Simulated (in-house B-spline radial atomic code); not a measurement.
Ionisation energies with and without relativity, with size and susceptibility from the Dirac run. Dirac energy differences include first-order Breit, QED and recoil terms. NIST's values go from ground level to ground level; the uncertainty of those that are theory runs from under 0.1 % in few-electron ions to several per cent in heavy many-electron ones. Computed with an all-electron radial atomic-structure program (B-spline basis): non-relativistic Hartree-Fock and Dirac-Hartree-Fock, averages of the configuration (point nuclei without relativity, finite nuclei with it).

For ions that NIST doesn't list, the configuration is carried over from the isoelectronic series.

| ion | configuration | configuration after | ionisation non-relativistic (eV) | ionisation Dirac Breit and QED (eV) | tabulated value (eV) | tabulated kind | radius at density 0.001 (bohr) | diamagnetic susceptibility (10⁻⁶ cm³/mol) |
| --- | --- | --- | --- | --- | --- | --- | --- | --- |
| F+ | [He] 2s2 2p4 | [He] 2s2 2p3 | 36.56 | 36.55 | 34.97081 | measured | 2.698 | -5.6347 |
| Mg+ | [Ne] 3s1 | [He] 2s2 2p6 | 14.72 | 14.74 | 15.03527 | measured | 3.841 | -11.065 |
| Sc+ | [Ar] 3d1 4s1 | [Ar] 3d1 | 12.02 | 12.08 | 12.79977 | measured | 4.299 | -24.122 |
| Cu+ | [Ar] 3d10 | [Ar] 3d9 | 17.52 | 17.33 | 20.29239 | measured | 3.166 | -14.73 |
| Tb+ | [Xe] 4f9 6s1 | [Xe] 4f9 | 10.06 | 10.64 | 11.513 | semi-empirical | 4.509 | -44.737 |
| Yb+ | [Xe] 4f14 6s1 | [Xe] 4f14 | 10.52 | 11.27 | 12.17919 | measured | 4.396 | -40.838 |
| Pb+ | [Xe] 4f14 5d10 6s2 6p1 | [Xe] 4f14 5d10 6s2 | 13.04 | 13.22 | 15.0325 | measured | 4.278 | -45.686 |
| Fm+ | [Rn] 5f12 7s1 | [Rn] 5f12 | 9.68 | 11.53 | 12.4 | semi-empirical | 4.42 | -53.799 |
| Cn+ | [Rn] 5f14 6d10 7s1 | [Rn] 5f14 6d9 7s1 | 24.62 | 21.07 | - | - | 3.984 | -53.773 |

Cost: 36 timed runs behind this needed 0.02 to 2.5 s of wall time each (median 0.5 s), on one thread (processor not recorded).
